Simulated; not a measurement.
Consider the redistribution: `CCBBO` + `FCO[SiH3]` → `CCBO[SiH3]` + `OBCF`.

Calculated with an electronic-structure code (gas phase, PBE0-D4/def2-TZVP geometries, no zero-point term in ΔE). CBS: MP2 limit from def2 TZ/QZ plus the TZ coupled-cluster correction, frozen cores. DFT in def2-TZVPP. B3LYP here is the variant with VWN-RPA as its local correlation; programs differ in this. One conformer a species, not always the lowest.

```json
{"level": "PBE0-D4", "ΔE (kcal/mol)": "-50.3"}
{"level": "ωB97M-V", "ΔE (kcal/mol)": "-52.5"}
{"level": "B2PLYP", "ΔE (kcal/mol)": "-52.8"}
{"level": "PBE0", "ΔE (kcal/mol)": "-50.5"}
{"level": "B3LYP", "ΔE (kcal/mol)": "-52.1"}
{"level": "CCSD/def2-TZVPP", "ΔE (kcal/mol)": "-52.3"}
{"level": "HF/def2-QZVPP", "ΔE (kcal/mol)": "-53.7"}
{"level": "HF/CBS(def2)", "ΔE (kcal/mol)": "-53.8"}
```

(1) What does CCSD(T)/CBS give? (An estimate is asked.)

Largest T1 diagnostic among the species: 0.012.

## Answers

(1) The calculation gave: -52.4 kcal/mol. The listed levels differ from it by 2.1, -0.1, -0.4, 1.9, 0.3, 0.1, -1.3, -1.4 kcal/mol.

From PBE to PBE0 (25 % exact exchange), in def2-TZVPP and without D4, ΔE moves by −1.3 kcal/mol.

CCSD(T)/CBS has its own doubt, a few kJ/mol and more with outer-core shells, so smaller differences from it don't rank the levels.

Wall-clock times of runs on species here (8 to 14 atoms): PBE0-D4/def2-TZVPP single point (4 runs), 2.3 to 3.7 s each; CCSD(T)/def2-TZVPP single point (4 runs), 57 s to 5.4 min each. They ran on 2 to 4 threads of Arm Neoverse V1 (where recorded). Some hosts were shared with other jobs. The program was a development build.
